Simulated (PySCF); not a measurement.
**Trend along the chalcogens: MAt molecules**

PBE0 with double-zeta basis sets in PySCF, for the lowest determinant that a PBE0 search found; no spin–orbit coupling. De refers to high-spin ground-configuration atoms. A positive dipole means M(−)At(+).

| M | basis | state (unpaired electrons) | Re (Å) | ωe (cm⁻¹) | De (eV) | μ (D) |
| --- | --- | --- | --- | --- | --- | --- |
| O | def2-SVP | doublet (π ↑) | 2.037 | 590 | 1.89 | 2.76 |
| Se | def2-SVP | doublet (π ↑) | 2.562 | 241 | 2.05 | 1.10 |
| Te | def2-SVP | doublet (π ↑) | 2.762 | 189 | 1.95 | 0.12 |

The shortest bond is that of AtO (2.037 Å), the longest that of TeAt (2.762 Å).

Down a group bonds as a rule get longer and wavenumbers fall, partly through the reduced mass; this series shows no clear exception.

Spin–orbit coupling is left out, which matters for elements this heavy, above all for dissociation energies. States were picked by a PBE0 search and need not be the measured ground states.
